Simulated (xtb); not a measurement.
Te, triplet.

xtb was given this input:
```
$ xtb mol.xyz --gfn 2 --uhf 2 --json

# file mol.xyz
1

Te     0.00000000     0.00000000     0.00000000
```

Problem. What total energy does GFN2-xTB (xtb 6.7.1) give for this input?

Solution. -3.0073 Eh
